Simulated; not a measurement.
Computed with an electronic-structure code on PBE0-D4/def2-TZVP structures; ΔE is electronic, products minus reactants. CCSD(T)/CBS adds triple-zeta CCSD(T) − MP2 to the extrapolated MP2 energy (def2 sets, frozen cores). DFT in def2-TZVPP. For Ga, Ge outer-core shells are correlated without core-valence functions, which leaves a few kJ/mol of doubt a bond. Scalar relativity is left out up to krypton. Each species was taken in one conformer, which may not be the lowest.

Consider the formal exchange of groups at a C–Ga bond: `C[BH][GaH][CH3]` + `[SH][GeH2][Cl]` → `[CH3][GeH]([SH])[Cl]` + `C[BH][GaH2]`.

Question: Is it downhill or uphill in electronic energy at CCSD(T)/CBS, and by how much? (Best estimate.)

Answer: Computed: Downhill: ΔE = -11.1 kJ/mol.

Question: What do these levels give: PBE-D4, r2SCAN-D4, ωB97X-V, ωB97M-V, SCS-MP2/def2-TZVPP, HF/CBS(def2)? (Estimate.)

Answer: the program gave: PBE-D4 -11.3, r2SCAN-D4 -12.8, ωB97X-V -13.9, ωB97M-V -13.7, SCS-MP2/def2-TZVPP -13.2, HF/CBS(def2) -14.2 kJ/mol.

Largest T1 diagnostic among the species: 0.013.

The D4 term adds −3.5 kJ/mol with B3LYP and −2.0 kJ/mol with PBE0; it sums over pairs of atoms, weighted by their polarisabilities, and B3LYP, whose exchange is more repulsive, gets the larger term.

B3LYP here is the variant with VWN-RPA as its local correlation; programs differ in this.

Wall times of runs on species here (6 to 12 atoms): PBE-D4/def2-TZVPP single point (4 runs), 1.9 to 3.4 s each on 2 to 4 threads; PBE0-D4/def2-TZVP vibrational analysis (3 runs), 33 to 79 s each on 2 threads, plus one NVIDIA H100 GPU for one of the runs. They ran on AMD EPYC 7R13 or Arm Neoverse V2 (where recorded). Some hosts and some GPUs were shared with other jobs. The program was a development build.
